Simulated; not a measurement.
Correlation energies from several functionals, in hartree. Species: Cl2+ [Ne] 3s2 3p3; Cn [Rn] 5f14 6d10 7s2; Cn [Rn] 5f14 6d10 7s2; Lu2+ [Xe] 4f14 6s1; Ne3+ [He] 2s2 2p3. All-electron calculation, non-relativistic Kohn-Sham, exchange-only B88, spin-polarised, spherical densities, point nucleus. Program: a radial shooting solver on a logarithmic mesh with Libxc functionals. Every spin shell is full or empty, so the densities are truly spherical. Functionals are evaluated on that one density, not self-consistently.

functional      Cl2+       Cn       Cn     Lu2+      Ne3+
PW92         -1.1949  -12.202  -12.202  -7.1377  -0.51003
PZ           -1.1888  -12.220  -12.220  -7.1413  -0.50109
Wigner      -0.70530  -6.0858  -6.0858  -3.7148  -0.28106
PBEsol      -0.65032  -8.2393  -8.2393  -4.6454  -0.24080
LYP         -0.60577  -6.2560  -6.2560  -3.7333  -0.22683
P86         -0.63057  -8.2915  -8.2915  -4.6593  -0.22198
AM05         -1.0832  -11.578  -11.578  -6.7085  -0.45611
Tao-Mo      -0.50713  -7.2887  -7.2887  -4.0409  -0.17223

Run times: 5 timed runs behind this took 0.09 to 0.4 s of wall time each (median 0.36 s), on one thread (processor not recorded).
